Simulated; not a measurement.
The nuclear charge of the californium ion Cf2+ is varied continuously with 96 electrons held in [Rn] 5f10. Method: Dirac Kohn-Sham, LDA (Slater exchange, Perdew-Wang correlation), spin-unpolarised, spherical densities, point nucleus; open shells fill j = l - 1/2 first; computed with a radial shooting solver on a logarithmic mesh with Libxc functionals. By the Hellmann-Feynman theorem dE/dZ = E(electron-nucleus)/Z, the electronic potential at the nucleus.

| Z | E (hartree) | E(electron-nucleus)/Z (hartree) | HOMO | e(HOMO) (eV) | <r> HOMO (bohr) |
|---|---|---|---|---|---|
| 97.5 | -32650.5536 | -879.239 | 5f7/2 | -10.846 | 1.281 |
| 98 | -33092.3196 | -887.837 | 5f7/2 | -17.504 | 1.212 |
| 98.5 | -33538.4033 | -896.511 | 5f7/2 | -24.851 | 1.158 |
| 99 | -33988.8443 | -905.267 | 5f7/2 | -32.787 | 1.113 |

The central difference of E at Z = 98 is -887.850 hartree, to compare with the third column; the second derivative is -17.3 hartree.

Timing: 4 timed runs behind this took 0.19 to 0.21 s of wall time each, on one thread (processor not recorded).
